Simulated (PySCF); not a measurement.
## How the electrostatic solvation energy scales with the dielectric constant

System: C4H8O (SMILES CCC(C)=O), singlet, geometry from GFN2-xTB. Level: PBE/6-31G (PySCF). Sums are taken with unrounded values, so a last digit can differ.

IEF-PCM at a fixed geometry gives E(solvent) - E(gas) = -4.82 kcal/mol in dimethylsulfoxide (ε = 46.826). Other solvents: methanol (ε = 32.613), chloroform (ε = 4.7113), n-hexane (ε = 1.8819).

Task: Estimate the other solvents by scaling with f(ε) = (ε - 1)/(2ε + 1) (Onsager, for a dipole).

Result: f = 0.4842 for dimethylsulfoxide; each estimate is -4.82 × f(ε)/0.4842.
| solvent | f(ε) | estimate (kcal/mol) | IEF-PCM run (kcal/mol) |
|---|---|---|---|
| methanol | 0.4774 | -4.75 | -4.74 |
| chloroform | 0.3561 | -3.54 | -3.46 |
| n-hexane | 0.1851 | -1.84 | -1.76 |
The scaling leaves out higher multipoles, the cavity's shape and the solute's polarisation. Cavity and dispersion terms are in neither column.
